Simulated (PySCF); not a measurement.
Job file and geometry (Å, from GFN2-xTB) of an NMR shielding run on `NCC1=CCC[Se]1`, C5H9NSe, GIAO PBE0/pcSseg-1 NMR shielding, non-relativistic, gas phase in PySCF 2.14.0, density-fitted response routines; density fitting, a coarse starting grid and PySCF grid level 2 are the driver's defaults:

```
$ OMP_NUM_THREADS=1 python probes_run.py task.json out

{"job": {"kind": "nmr", "xc": "PBE0", "basis": "pcSseg-1"}, "charge": 0, "multiplicity": 1}
N     -2.468202     0.562703     0.784361
C     -1.879656    -0.421462    -0.109696
C     -0.405642    -0.179168    -0.102790
C      0.615221    -0.987288    -0.352869
C      1.998583    -0.421817    -0.206129
C      1.912129     1.103511    -0.202458
Se     0.083161     1.601418     0.379958
H     -3.471675     0.635275     0.661984
H     -2.281673     0.319405     1.751677
H     -2.266275    -0.235045    -1.117764
H     -2.103238    -1.467994     0.153174
H      0.496346    -2.026978    -0.616115
H      2.431276    -0.787138     0.731550
H      2.647706    -0.760925    -1.016816
H      2.042269     1.507688    -1.207871
H      2.642073     1.566759     0.458394
```

Q: Write the output of this run.

A: 
```
coarse grid: 60600 points
cycle   1  E = -2651.3095253634  dE = -9.118e-02  |g| = 7.534e-01  |ddm| = 3.885e+00
cycle   2  E = -2651.3055962755  dE =  3.929e-03  |g| = 5.747e-01  |ddm| = 8.362e-01
cycle   3  E = -2651.3504656322  dE = -4.487e-02  |g| = 1.725e-01  |ddm| = 5.920e-01
cycle   4  E = -2651.3573857393  dE = -6.920e-03  |g| = 3.957e-02  |ddm| = 2.295e-01
cycle   5  E = -2651.3577820054  dE = -3.963e-04  |g| = 1.864e-02  |ddm| = 6.889e-02
cycle   6  E = -2651.3578630170  dE = -8.101e-05  |g| = 2.442e-03  |ddm| = 1.807e-02
cycle   7  E = -2651.3578641800  dE = -1.163e-06  |g| = 1.377e-03  |ddm| = 3.660e-03
final grid: 128456 points
cycle   8  E = -2651.3578117193  dE =  5.661e-07  |g| = 2.108e-03  |ddm| = 3.939e-03
cycle   9  E = -2651.3578099439  dE =  1.775e-06  |g| = 3.421e-03  |ddm| = 5.085e-03
cycle  10  E = -2651.3578127372  dE = -2.793e-06  |g| = 2.984e-04  |ddm| = 3.190e-03
cycle  11  E = -2651.3578127581  dE = -2.098e-08  |g| = 2.872e-05  |ddm| = 3.077e-04
cycle  12  E = -2651.3578127583  dE = -2.083e-10  |g| = 4.634e-06  |ddm| = 3.533e-05
converged SCF energy = -2651.3578127583

GIAO shielding tensors (ppm)
atom      isotropic    diamagn.    paramagn.     s11        s22        s33       span
  0 N      216.989     314.200     -97.211    180.227    222.061    248.677     68.451
  1 C      141.060     241.512    -100.452    125.032    142.988    155.160     30.129
  2 C       19.469     259.541    -240.071    -60.732     42.900     76.240    136.971
  3 C       68.896     250.724    -181.828    -23.103     91.667    138.124    161.226
  4 C      144.793     247.006    -102.213    109.447    156.203    168.728     59.281
  5 C      157.080     247.669     -90.589    123.426    170.692    177.121     53.696
  6 Se    1403.240    2996.622   -1593.382   1025.699   1075.140   2108.882   1083.183
  7 H       30.501      28.300       2.201     23.327     26.204     41.973     18.645
  8 H       30.751      30.812      -0.061     24.796     29.178     38.280     13.484
  9 H       28.194      28.157       0.037     23.737     26.975     33.869     10.132
 10 H       27.752      29.169      -1.417     22.635     27.305     33.316     10.681
 11 H       26.354      32.381      -6.026     23.876     25.164     30.023      6.147
 12 H       28.547      29.060      -0.512     23.638     26.874     35.131     11.493
 13 H       28.714      28.665       0.050     23.646     26.652     35.845     12.199
 14 H       28.698      29.743      -1.045     21.885     27.185     37.025     15.140
 15 H       29.187      29.247      -0.061     24.113     26.793     36.655     12.542
```

Relativistic effects, spin–orbit coupling among them, are left out; they matter for Se and for the light atoms bonded to it.

Size and cost of the density-fitted run: 188 basis functions, 35 s wall time on 1 thread of an Arm Neoverse V1, shared host; peak memory 0.84 GiB.
